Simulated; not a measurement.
# Relative stability

The two ends of one reaction step of CH7BOSi, singlet (PBE0-D4/def2-TZVP).

A:

```
11
angstrom
B -0.9691 0.7790 -0.9063
Si 1.3705 -1.1554 0.8710
O -0.4956 0.2144 -1.8638
H 1.0452 -1.0790 -0.8477
C -1.5920 1.5118 0.2778
H 1.3502 -2.6688 0.8952
H 1.6470 -1.6358 -0.8360
H 2.8673 -1.0339 0.6808
H -2.3765 2.1942 -0.0553
H -2.0207 0.7917 0.9773
H -0.8263 2.0818 0.8073
```

B:

B1  (-0.251, 0.173, -0.458)
Si2  (1.167, -1.033, 0.386)
O3  (-0.441, 0.172, -1.804)
H4  (0.138, -0.428, -2.280)
C5  (-1.150, 1.121, 0.402)
H6  (0.563, -1.991, 1.355)
H7  (1.887, -1.835, -0.650)
H8  (2.188, -0.238, 1.127)
H9  (-1.855, 1.697, -0.202)
H10  (-1.713, 0.546, 1.145)
H11  (-0.532, 1.817, 0.980)
(Å)

Computed with an electronic-structure code (basis: def2-TZVPP); correlated methods freeze the cores. B3LYP uses VWN-RPA correlation.

**Question.** Which structure is lower at CCSD(T), and by how much? (Judge from chemistry; the value comes from the calculation.)

**Answer.** The calculation gives: B, by 51.45 kcal/mol (electronic energy, against the other). By their contacts, A is a complex of CH₃BO ([CH3][B][O]) + SiH₂ + H₂ and B is CH₇BOSi ([CH3][B]([OH])[SiH3]).

All methods give the same order:

```
      method  E(B) − E(A) (kcal/mol)
       SPW92                  -52.05
      PBE-D4                  -47.89
     BLYP-D4                  -43.33
   r2SCAN-D4                  -52.35
      B97M-V                  -49.93
     PBE0-D4                  -53.52
    B3LYP-D4                  -48.58
  r2SCAN0-D4                  -55.64
    BHLYP-D4                  -54.79
CAM-B3LYP-D4                  -51.84
     wB97X-V                  -55.11
     wB97M-V                  -49.48
      B2PLYP                  -49.44
    PBE-QIDH                  -55.96
  RPA on PBE                  -50.00
          HF                  -58.58
         MP2                  -51.32
        CCSD                  -53.04
     CCSD(T)                  -51.45
```

T1 diagnostic: at most 0.016.

Labels in which every atom is bracketed show which atoms are joined, not bond orders.

For scale, one of the runs: CCSD(T)/def2-TZVPP, 233 basis functions (an equivalent command: `dft run in.yaml --threads 4`). Time: 77 s of wall clock on 4 CPU threads; the host was shared. Peak host memory: 4.1 GiB.
